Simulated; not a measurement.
Ni(dadMe)(CCH)2 (C₈H₁₀N₂Ni), relaxed as a singlet with RKS PBE0-D4/def2-SVP, starting from the GFN2-xTB geometry. Force threshold 0.03 eV/Å.

The restricted singlet is unstable towards broken spin symmetry in Hartree–Fock (as tested in another run); at PBE0-D4/def2-SVP this wasn't settled.

Start:

```
atom    x (Å)    y (Å)    z (Å)
 Ni1   0.3900   0.0993   0.4688
  N2  -1.5035  -0.2288   0.2410
  C3  -2.5681  -0.3332   1.1908
  C4  -1.7614  -0.3750  -1.0059
  C5  -0.6698  -0.2680  -1.9339
  N6   0.4998  -0.0452  -1.4592
  C7   1.6072   0.0676  -2.3577
  H8  -2.3355  -1.1323   1.8984
  H9  -3.5337  -0.5304   0.7090
 H10  -2.6219   0.5916   1.7691
 H11  -2.7691  -0.5743  -1.3759
 H12  -0.8558  -0.3782  -3.0041
 H13   1.3048  -0.0615  -3.4043
 H14   2.0755   1.0454  -2.2236
 H15   2.3589  -0.6790  -2.0924
 C16   2.1617   0.3931   0.7317
 C17   3.3557   0.5767   0.7815
 H18   4.3961   0.7362   0.8212
 C19   0.3268   0.2680   2.2749
 C20   0.1494   0.3693   3.4664
 H21  -0.0069   0.4586   4.5042
```

```csv
step,energy (eV),largest force component (eV/Å),SCF passes
1,-52444.8154,1.515,24
2,-52444.9578,0.286,26
3,-52444.9752,0.110,26
4,-52444.9771,0.048,27
5,-52444.9778,0.030,27
```

Force components are those of the run's own axes.

End:

| atom | x (Å) | y (Å) | z (Å) |
| --- | --- | --- | --- |
| Ni1 | 0.380 | 0.100 | 0.459 |
| N2 | -1.511 | -0.232 | 0.173 |
| C3 | -2.520 | -0.314 | 1.195 |
| C4 | -1.821 | -0.389 | -1.063 |
| C5 | -0.714 | -0.285 | -2.002 |
| N6 | 0.435 | -0.057 | -1.475 |
| C7 | 1.607 | 0.066 | -2.300 |
| H8 | -2.235 | -1.099 | 1.909 |
| H9 | -3.520 | -0.510 | 0.777 |
| H10 | -2.514 | 0.622 | 1.772 |
| H11 | -2.849 | -0.585 | -1.398 |
| H12 | -0.858 | -0.400 | -3.085 |
| H13 | 1.377 | -0.062 | -3.370 |
| H14 | 2.068 | 1.047 | -2.115 |
| H15 | 2.350 | -0.673 | -1.970 |
| C16 | 2.163 | 0.399 | 0.660 |
| C17 | 3.369 | 0.592 | 0.727 |
| H18 | 4.427 | 0.764 | 0.812 |
| C19 | 0.259 | 0.248 | 2.268 |
| C20 | 0.107 | 0.341 | 3.479 |
| H21 | 0.000 | 0.427 | 4.545 |

By distances, no bond broke or formed. The bond that changes most is C20–H21, from 1.05 to 1.07 Å (atoms count from 1).

No frequencies were taken in this run, so the end may be a saddle point.

It took 17 s on 4 threads of AMD EPYC 9R45 on a shared host.
